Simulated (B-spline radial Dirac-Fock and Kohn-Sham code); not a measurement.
## Elastic scattering of 8.78 keV positrons by neutral oganesson

These are calculated numbers from an atomic code on a B-spline grid; the model is relativistic (Dirac) partial waves in the static field of the Dirac-Fock atom, without polarisation or absorption potentials.

Input file task.json (cfg lists n, l and occupation; rrms is the nuclear radius in fm):

```json
{"items": [{
  "Z": 118,
  "q": 0,
  "cfg": [[1, 0, 2], [2, 0, 2], [2, 1, 6], [3, 0, 2], [3, 1, 6], [3, 2, 10], [4, 0, 2], [4, 1, 6], [4, 2, 10], [4, 3, 14], [5, 0, 2], [5, 1, 6], [5, 2, 10], [5, 3, 14], [6, 0, 2], [6, 1, 6], [6, 2, 10], [7, 0, 2], [7, 1, 6]],
  "A": 295,
  "rrms": 6.1352,
  "do": "elastic",
  "energies": [[8780.0, 1]],
  "theta": [0, 1, 2, 3, 5, 7, 10, 15, 20, 25, 30, 40, 50, 60, 70, 80, 90, 100, 110, 120, 130, 140, 150, 160, 170, 180]
}]}
```

Run with: `python xray2_run.py task.json out`

```tsv
θ (°)	dσ/dΩ (Å²/sr)
0	143
1	115
2	66.1
3	33.9
5	9.82
7	3.75
10	1.32
15	0.410
20	0.179
25	0.0937
30	0.0549
40	0.0231
50	0.0117
60	0.00671
70	0.00424
80	0.00290
90	0.00210
100	0.00161
110	0.00128
120	0.00106
130	0.000910
140	0.000805
150	0.000732
160	0.000685
170	0.000659
180	0.000650
```

The total elastic cross section is 1.36 Å², the first transport cross section 0.0402 Å² and the second, weighted with (3/2) sin²θ, 0.0836 Å². The mean deflection is ⟨1 − cos θ⟩ = 0.0297, and 0.54 % of the collisions scatter beyond 90°.

Phase shifts modulo π (rad) for κ = −1 to −5: 0.519, -1.439, -0.570, 0.076, 0.567.
